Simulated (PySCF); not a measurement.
## NMR data sheet: C$_{7}$H$_{7}$F

```yaml
Formula: C7H7F
SMILES: C#C[C@@H]1C(F)=C[C@H]1C
InChI: InChI=1S/C7H7F/c1-3-6-5(2)4-7(6)8/h1,4-6H,2H3/t5-,6+/m1/s1
Point_group_of_the_computed_structure: C1
Degrees_of_unsaturation: 4
Carbon_signals: 7
Proton_signals: 5
```

Structure with atom numbers: `[CH:1]#[C:2][C@@H:3]1[C:4]([F:5])=[CH:6][C@H:7]1[CH3:8]`; H(Xn) means a hydrogen on atom n.

PySCF 2.14 calculation with shieldings: GIAO PBE0/pcSseg-1 and GFN2-xTB structure; no solvent model, non-relativistic Hamiltonian, fast rotation and ring inversion assumed for equivalent nuclei, one computed conformer.

Scale: 1H (σ = 31.72 ppm), 13C (σ = 186.93 ppm) against TMS; 19F (σ = 170.95 ppm) vs CFCl3 (reference shieldings calculated alike).

| carbon | δC, type | δH (multiplicity) | HMBC from (2–3 bonds) | span of the C tensor (ppm) |
| --- | --- | --- | --- | --- |
| C1 | 79.4, CH | 1.79 (d) | H(C3) | 205 |
| C2 | 85.3, C | – | H(C3), H(C7), H(C1) | 299 |
| C3 | 45.1, CH | 3.15 (m) | H(C6), H(C7), H(C1), H(C8) | 26 |
| C4 | 163.1, C | – | H(C6), H(C3), H(C7) | 158 |
| C6 | 119.3, CH | 5.03 (m) | H(C3), H(C7), H(C8) | 142 |
| C7 | 39.2, CH | 2.43 (m) | H(C6), H(C3), H(C8) | 53 |
| C8 | 21.0, CH3 | 1.27 (d) | H(C6), H(C3), H(C7) | 37 |

Other nuclei:
```json
{"atoms": "F5", "nucleus": "19F", "environment": "vinylic fluorine", "δ (ppm)": "-89.7", "σ (ppm)": "260.6"}
```

- Carbon types of the structure: 2 × C, 4 × CH, 1 × CH3, which accounts for all hydrogens.
- δC 163.1: fully substituted alkene carbon; the olefinic region.
- δC 119.3: alkene CH; the olefinic region.
- δC 85.3: alkyne carbon; sp carbons lie upfield of alkene carbons because the cylindrical π system leaves one tensor component strongly shielded.
- δC 79.4: terminal alkyne carbon; sp carbons lie upfield of alkene carbons because the cylindrical π system leaves one tensor component strongly shielded.
- δC 21.0: methyl carbon; a saturated carbon with 1 carbon neighbour and no heteroatom attached.

Splittings by 19F in the carbon and heteronuclear signals aren't shown, as no couplings were computed. Shifts are as computed. Against solution values, carbons near 30 ppm lie about +3 ppm off and those near 130 ppm about +5 ppm. Of 1309 compounds with measured shifts, 239 miss one by over three times the rms of a fit or turn the order of signals round; such compounds aren't used in these exercises. Unscaled 19F shifts against computed CFCl3 carry errors that often reach 10 to 50 ppm. Multiplicities follow the n + 1 count of equivalent neighbours, as no J values were calculated; m marks all less simple cases, F and P coupling included.

Timing: the PBE0/pcSseg-1 NMR shielding run behind this (15 atoms in its input) took 50 s (wall time) on one thread of Arm Neoverse N1, with a peak memory of 0.76 GiB. The host was shared, so the time is rough.
